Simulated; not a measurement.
Consider the ligand exchange at the Al–C bond: `[AlH2][CH]1C[SiH2]1` + `O[SiH2][AlH2]` → `[AlH2][O][SiH2][AlH2]` + `C1C[SiH2]1`.

Isolated molecules relaxed with PBE0-D4/def2-TZVP; ΔE leaves out vibrations. CBS: MP2 limit from def2 TZ/QZ plus the TZ coupled-cluster correction, frozen cores. Functionals use def2-TZVPP. B3LYP here is the variant with VWN-RPA as its local correlation; programs differ in this. One conformer a species, not always the lowest.

```
             level  ΔE (kJ/mol)  difference from CCSD(T)/CBS
           BLYP-D4       -136.6                         -4.1
         r2SCAN-D4       -131.9                          0.6
          B3LYP-D4       -140.0                         -7.5
        r2SCAN0-D4       -133.8                         -1.3
          BHLYP-D4       -146.8                        -14.3
      CAM-B3LYP-D4       -145.5                        -13.0
            B2PLYP       -141.2                         -8.7
          PBE-QIDH       -131.1                          1.4
              BLYP       -140.6                         -8.1
             B3LYP       -143.1                        -10.6
           r2SCAN0       -134.2                         -1.7
             BHLYP       -149.8                        -17.3
     HF/def2-TZVPP       -160.0                        -27.5
CCSD(T)/def2-TZVPP       -134.3                         -1.8
     HF/def2-QZVPP       -161.4                        -28.9
      HF/CBS(def2)       -161.6                        -29.1
       CCSD(T)/CBS       -132.5                            0
```

Largest T1 diagnostic among the species: 0.013.

From BLYP to BHLYP (50 % exact exchange), in def2-TZVPP and without D4, ΔE moves by −9.2 kJ/mol. Leaving LDA and LC-ωPBE aside and taking each functional with its dispersion term where it has one, the values, not all of them listed here, spread over 27.4 kJ/mol, from BHLYP-D4 to revPBE-D4. LDA lies +3.4 kJ/mol from PBE without D4.

CCSD(T)/CBS has its own doubt, a few kJ/mol and more with outer-core shells, so smaller differences from it don't rank the levels.

Wall-clock times of runs on species here (8 to 11 atoms): BLYP-D4/def2-TZVPP single point (4 runs), 1.9 to 3.6 s each; LC-wPBE/def2-TZVPP single point (4 runs), 2.4 to 4.5 s each; BHLYP-D4/def2-TZVPP single point (4 runs), 2.5 to 5.5 s each; r2SCAN-D4/def2-TZVPP single point (4 runs), 4.3 to 9 s each; MP2/def2-QZVPP single point (4 runs), 17 to 32 s each; CCSD(T)/def2-TZVPP single point (4 runs), 25 s to 8 min each. They ran on 2 threads of various Arm Neoverse and Intel Xeon processors. The hosts were shared, and the program was a development build.
